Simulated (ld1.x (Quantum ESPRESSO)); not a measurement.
## Building the TM potential for boron (B) (LDA (PZ), non-relativistic).

* Element: boron (B)
* Generator: ld1.x (Quantum ESPRESSO) 7.5
* Type: norm-conserving Troullier–Martins (Kleinman–Bylander form)
* Functional: LDA (PZ)
* Relativity: non-relativistic
* Frozen core: [He]
* Valence charge: 3
* Reference configuration: 2s2 2p1
* Partial waves: 2p (bound): rc 3.15 bohr; 2s (bound): rc 1.35 bohr
* Local potential: the s channel
* Core correction: a·sin(br)/r model core inside 0.95 bohr

All-electron outer shells of the reference configuration (LDA (PZ), non-relativistic, ld1.x):

```
shell  level (eV)  outermost node (bohr)  outermost maximum (bohr)
   2s       -9.39                   0.46                      1.52
   2p       -3.72                      –                      1.55
```

What the tests gave:

```
Cutoffs needed           : 21 Ry and 55 Ry (the cutoffs (Ry, on a coarse ladder) from which the occupation-weighted sum of valence levels, in a spherical-Bessel basis at the reference potential, stays within 10 and 1 mRy of its value at 400 Ry)
Ghost test               : no extra level below or beside the all-electron valence levels (p, s, d, f tested) (spherical-Bessel basis up to 400 Ry, 20 bohr box)
Largest excitation error : +308 meV (all-electron minus pseudo) for 2s1 2p0, out of 7 test configurations
```

Generation and tests took about 2 s on one core of a shared server CPU.
